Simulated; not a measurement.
Ideal-gas functions of CH₃AlF₂Si, SMILES `F[Si]1(F)[CH2][AlH]1` at 298.15 K and 1 bar, from a frequency run at PBE0-D4/def2-TZVP.

Molar mass 108.1 g/mol, point group C1 (symmetry number 1), electronic degeneracy 1, moments of inertia 94.842, 228.1, 258.175 u Å². Harmonic wavenumbers (cm⁻¹, unscaled): 115, 186, 254, 269, 320, 398, 422, 498, 554, 723, 786, 848, 906, 927, 1325, 1930, 2948, 3141.

Use S(trans) = R[1.5 ln M + 2.5 ln T − 1.1517]; rotational temperatures θ = 24.2544 K / I; S(rot) = R[ln(√π/σ · √(T³/θAθBθC)) + 1.5]; for each mode x = 1.438777 ν̃/T, S = R[x/(eˣ − 1) − ln(1 − e⁻ˣ)] and H = RT x/(eˣ − 1); 1 cm⁻¹ = 0.0119627 kJ/mol; R = 8.31446 J/(mol·K).

By hand: the entropy, in J/(mol·K).

Translation 167.3. Rotation: θ = 0.2557, 0.1063, 0.0939 K, giving 113.1. Vibration, mode by mode: 13.32, 9.49, 7.12, 6.71, 5.48, 4.06, 3.70, 2.77, 2.24, 1.17, 0.92, 0.72, 0.57, 0.52, 0.10, 0.01, 0.00, 0.00, in all 58.9. Electronic 0.0. Sum 339.3 J/(mol·K).

By hand: H − E and G − E in kJ/mol, counted from the electronic energy.

Zero-point energy ½ × 16550 × 0.0119627 = 99.0; thermal vibration 10.5; translation, rotation and pV give 4 RT = 9.9. H − E = 119.4 kJ/mol, and G − E = 119.4 − 298.15 × 339.3/1000 = 18.2 kJ/mol.

Vibration gives 17 % of the entropy, 13.3 J/(mol·K) of it from the mode under 150 cm⁻¹: soft modes count most, and the harmonic formula is weakest for them. The sum counts one conformer and one mirror image; others add a mixing term.

Wall times of runs on this molecule (8 atoms): PBE0-D4/def2-TZVP relaxation, 3 min; PBE0-D4/def2-TZVP vibrational analysis, 5.4 min. They ran on 2 threads of Intel Xeon at 2.5 GHz. The hosts were shared, so the times are rough. The program was a development build.
